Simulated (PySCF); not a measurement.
CH6AlFSi (SMILES [CH3][Al]([F])[SiH3]), singlet, geometry from GFN2-xTB (such geometries of metal compounds can be far from the true shape).

Here is a job for PySCF.
```python
from pyscf import gto, scf, dft, tdscf

mol = gto.M(
    atom='''
Al    0.26732411   -0.30279290    0.27170373
F     1.74960883   -0.75942407   -0.32949062
C    -0.10316432   -1.13498514    2.04665876
H    -0.04946228   -2.22891366    1.97582578
H    -1.07026701   -0.89038038    2.49369233
H     0.66738729   -0.85071915    2.77460206
Si   -1.01015509    1.20206464   -1.12204643
H    -2.35838260    1.47353940   -0.58119074
H    -1.24633170    0.71001269   -2.49674419
H    -0.40347948    2.53859149   -1.30422088
''',
    basis='6-31g',
    verbose=4,
)

mf = dft.RKS(mol)
mf.xc = 'bhandhlyp'
mf.kernel()
td = mf.TDDFT()
td.nstates = 5
td.kernel()
td.analyze()
```

Give the HOMO-LUMO gap at the level PySCF with BHANDHLYP/6-31G, TDDFT.

8.23 eV

Give the number of basis functions at the level BHANDHLYP/6-31G, TDDFT.

56

What lowest excitation energy found does BHANDHLYP/6-31G, TDDFT give?

5.37 eV

What HOMO energy does BHANDHLYP/6-31G, TDDFT give?

-8.92 eV

Estimate the excitation energies found that BHANDHLYP/6-31G, TDDFT returns for this input.

5.37, 7.46, 7.57, 7.63, 8.13 eV
